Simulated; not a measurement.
Values are calculated unless marked as measured or tabulated.
All-electron atom: Pr50+ in [He] 2s2 2p5 (the NIST ground configuration). Code: a radial shooting solver on a logarithmic mesh with Libxc functionals. Model: scalar-relativistic Kohn-Sham, r2SCAN, spin-polarised, spherical densities, finite nucleus; open shells are filled with parallel spins first (spin-orbit coupling, left out, can overturn this in heavy ions); meta-GGA in the generalised Kohn-Sham scheme; Fermi nuclear charge, rms radius 4.8919 fm.

Normalised radial functions P(r) = r R(r), r in bohr:

r	2s up	2p up	2p down
0.001308	0.5053	0.0140	0.0139
0.001802	0.6536	0.0243	0.0242
0.002501	0.8398	0.0428	0.0428
0.003444	1.0535	0.0744	0.0743
0.004781	1.2946	0.1304	0.1303
0.006584	1.5245	0.2238	0.2235
0.00914	1.7002	0.3833	0.3828
0.01259	1.7262	0.6332	0.6325
0.01747	1.4791	1.0232	1.0219
0.02406	0.8463	1.5562	1.5543
0.0334	-0.2568	2.2304	2.2272
0.046	-1.6271	2.8827	2.8789
0.06386	-2.8730	3.2797	3.2762
0.08794	-3.3270	3.1086	3.1078
0.1221	-2.7032	2.2850	2.2877
0.1681	-1.4776	1.2053	1.2093
0.2334	-0.4690	0.3868	0.3893
0.3214	-0.0769	0.0668	0.0675
0.4461	-0.0046	0.0044	0.0045
0.6144	-0.0001	0.0001	0.0001

2s up: eigenvalue -10363.5 eV, 1 radial node at r = 0.0313 bohr, <r> = 0.100 bohr, 90 % of the charge inside 0.155 bohr. 2p up: eigenvalue -9709.4 eV, 0 radial nodes, <r> = 0.0878 bohr, 90 % of the charge inside 0.142 bohr. 2p down: eigenvalue -9680.7 eV, 0 radial nodes, <r> = 0.0879 bohr, 90 % of the charge inside 0.142 bohr.

Time and hardware: the run behind this took 0.08 s of wall time on one thread (processor not recorded).
